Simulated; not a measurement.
Reactions of C2H10Al2Si, SMILES `C[CH]([AlH2])[AlH][SiH3]`.

Computed with an electronic-structure code on PBE0-D4/def2-TZVP structures; ΔE is electronic, products minus reactants. CCSD(T)/CBS adds triple-zeta CCSD(T) − MP2 to the extrapolated MP2 energy (def2 sets, frozen cores). This one scheme is used for every species. For Br outer-core shells are correlated without core-valence functions, which leaves a few kJ/mol of doubt a bond. Scalar relativity is left out up to krypton. One conformer a species, not always the lowest. Close contacts that the SMILES don't draw, and that count in the energies: Cl···Al 2.56 Å in `C[CH]([AlH2])B(O)Cl`; H···Al 2.01 Å in `[AlH2][S][AlH][SiH3]`.

Question: Order these by ΔE at CCSD(T)/CBS, lowest first. (Best estimate.)
A. `C[CH]([AlH2])[AlH][SiH3]` + HBr → `[SiH3][AlH][Br]` + `C[CH2][AlH2]`
B. `C[CH]([AlH2])[AlH][SiH3]` + `[AlH2][SH]` → `[AlH2][S][AlH][SiH3]` + `C[CH2][AlH2]`
C. `C[CH]([AlH2])[AlH][SiH3]` + `N[SiH2][SiH3]` → `[AlH2][NH][SiH2][SiH3]` + `C[CH2][AlH][SiH3]`
D. `C[CH]([AlH2])[AlH][SiH3]` + `CC` → `CC[CH](C)[AlH2]` + `[AlH2][SiH3]`
E. `C[CH]([AlH2])[AlH][SiH3]` + `OB(O)Cl` → `[OH][AlH][SiH3]` + `C[CH]([AlH2])B(O)Cl`
F. `C[CH]([AlH2])[AlH][SiH3]` + `FBCF` → `F[CH2][AlH][SiH3]` + `C[CH]([AlH2])BF`
G. `C[CH]([AlH2])[AlH][SiH3]` + `FB[SiH3]` → `F[B]([AlH2])[SiH3]` + `C[CH2][AlH][SiH3]`
H. `C[CH]([AlH2])[AlH][SiH3]` + `C=C=N` → `C=C=[N][AlH2]` + `C[CH2][AlH][SiH3]`

Answer: A (-156.4 kJ/mol), B (-117.8 kJ/mol), H (-108.5 kJ/mol), C (-97.4 kJ/mol), E (-44.2 kJ/mol), F (-1.8 kJ/mol), G (+54.2 kJ/mol), D (+65.9 kJ/mol).

Largest T1 diagnostic: 0.015, for `C=C=[N][AlH2]`.

Wall-clock times of runs on species here (2 to 16 atoms): PBE0-D4/def2-TZVP relaxation (22 runs), 2.5 s to 2.7 min each on 2 to 4 threads, plus one NVIDIA H100 GPU for one of the runs; PBE0-D4/def2-TZVP vibrational analysis (15 runs), 3.5 s to 4.4 min each on 2 to 4 threads. They ran on various AMD EPYC, Arm Neoverse and Intel Xeon processors (where recorded). Some hosts and some GPUs were shared, and the program was a development build.
